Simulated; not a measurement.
Program: an electronic-structure code. Geometries: PBE0-D4/def2-TZVP. ΔE: electronic, gas phase. CCSD(T)/CBS adds triple-zeta CCSD(T) − MP2 to the extrapolated MP2 energy (def2 sets, frozen cores). This one scheme is used for every species, atoms too. DFT in def2-TZVPP. B3LYP here is the variant with VWN-RPA as its local correlation; programs differ in this. No spin–orbit coupling; open shells (•) take unrestricted orbitals. Spin–orbit coupling would lower the free atoms: a little for C, Si. One conformer a species, not always the lowest.

Reaction (atomization): `C=N[SiH2]NC` → 2 C• + 8 H• + 2 N• + Si•

`C=N[SiH2]NC`:

```xyz
13

C    -2.252   -0.458    0.912
N    -1.356    0.422    0.982
Si    0.350    0.026    1.046
N     1.249    0.662   -0.255
C     1.129    0.185   -1.616
H    -3.311   -0.176    0.863
H    -2.052   -1.543    0.895
H     0.491   -1.463    1.018
H     0.876    0.623    2.297
H     1.570    1.614   -0.187
H     0.893   -0.883   -1.608
H     0.342    0.691   -2.189
H     2.072    0.300   -2.157
```

```
             level  ΔE (kJ/mol)
           PBE0-D4       4770.7
          B3LYP-D4       4798.1
            r2SCAN       4746.8
              PBE0       4749.3
    MP2/def2-TZVPP       4679.1
SCS-MP2/def2-TZVPP       4701.6
     HF/def2-QZVPP       3396.3
    MP2/def2-QZVPP       4761.4
```

What does CCSD(T)/CBS give? (Estimate.)

The calculation gave: +4769.3 kJ/mol. The listed levels differ from it by 1.4, 28.8, -22.5, -20.0, -90.2, -67.7, -1373.0, -7.9 kJ/mol.

Largest T1 diagnostic among the species: 0.012.

From PBE to PBE0 (25 % exact exchange), in def2-TZVPP and without D4, ΔE moves by −86.7 kJ/mol: exact exchange takes away binding that semilocal exchange gives to molecules. In def2-TZVPP, CCSD(T) changes the Hartree–Fock value by +1245.7 kJ/mol (the triples alone add +70.0 kJ/mol) and MP2 changes it by +1292.8 kJ/mol; breaking electron pairs costs correlation energy, which Hartree–Fock lacks.

For atomizations the MP2-based limit and the directly extrapolated one differ by several kJ/mol either way, and by 10 to 25 for some Ge, Se and Sn compounds, so smaller differences from it don't rank the levels.

Wall times of runs on species here (13 atoms): PBE0-D4/def2-TZVPP single point, 2.6 s; B3LYP-D4/def2-TZVPP single point, 4.4 s; MP2/def2-QZVPP single point, 23 s; PBE0-D4/def2-TZVP relaxation, 37 s; CCSD(T)/def2-TZVPP single point, 3.1 min. They ran on 4 threads of Arm Neoverse V2. The hosts were shared, and the program was a development build.
